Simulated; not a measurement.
**A rate constant, worked out**

An elementary step of CH4BClFN, closed shell (CH₄BClFN ([CH3][NH][B]([F])[Cl]) → CH₃BFN ([CH3][N][B][F]) + HCl; B–Cl, N–H broken or loosened, Cl–H formed or tightened). The start structure is the reactant molecule, and the electronic barrier above it is 3.253 eV by CCSD(T) at an estimated basis limit (MP2 extrapolated from triple and quadruple zeta, plus CCSD(T) − MP2 in triple zeta). Program: an electronic-structure code. Basis: def2-TZVPP and def2-QZVPP. Cores are frozen in the correlated methods. Extrapolation: Hartree–Fock as exp(−7.88 √X), correlation as X^−2.97. Harmonic wavenumbers at PBE0-D4/def2-TZVP, in cm⁻¹:

Start: 132, 156, 207, 330, 436, 583, 615, 721, 1054, 1111, 1149, 1211, 1397, 1463, 1491, 1499, 1582, 3043, 3099, 3157, 3656.

Saddle: 926i, 81, 125, 157, 161, 445, 481, 525, 790, 817, 1129, 1148, 1257, 1419, 1457, 1490, 1501, 2038, 3049, 3118, 3125.

Problem. Work out the transition-state-theory rate constant at 900 K from these numbers alone (harmonic vibrations; rotation, path degeneracy and anharmonicity left out), and the Wigner tunnelling factor. Use 1 cm⁻¹ = 1.2398 × 10⁻⁴ eV and k_B = 8.617 × 10⁻⁵ eV/K.

Solution. Zero-point energies, half the sums: start 28092/2 cm⁻¹ = 1.7415 eV; saddle, real modes only, 24313/2 cm⁻¹ = 1.5072 eV.
Barrier with zero-point energy: 3.253 + 1.5072 − 1.7415 = 3.0187 eV.
k_BT = 0.07756 eV, so the barrier is 38.92 k_BT.
Vibrational partition functions from the zero-point level, ln q = −Σ ln(1 − exp(−hν/k_BT)): start 8.601, saddle 10.279.
k = (k_BT/h) exp(ln q‡ − ln q) exp(−E0/k_BT), with log₁₀(k_BT/h in s⁻¹) = 13.27: log₁₀ k = 13.27 + (1.678 − 38.92)/2.3026 = -2.90, so k ≈ 1 × 10^(-3) s⁻¹.
Wigner factor: 1 + (hν‡/k_BT)²/24 = 1 + (1.48)²/24 = 1.09. A change of 1 kcal/mol (0.043 eV) in the barrier would change k by a factor of 1.7 at this temperature.

No T1 diagnostic of these runs exceeds 0.013.

Labels in which every atom is bracketed show which atoms are joined, not bond orders.

For scale, one of the runs: CCSD(T)/def2-TZVPP, 222 basis functions (an equivalent command: `dft run in.yaml --threads 4`). The run took 110 s on 4 CPU threads (shared host), with 3.6 GiB of host memory at its peak.
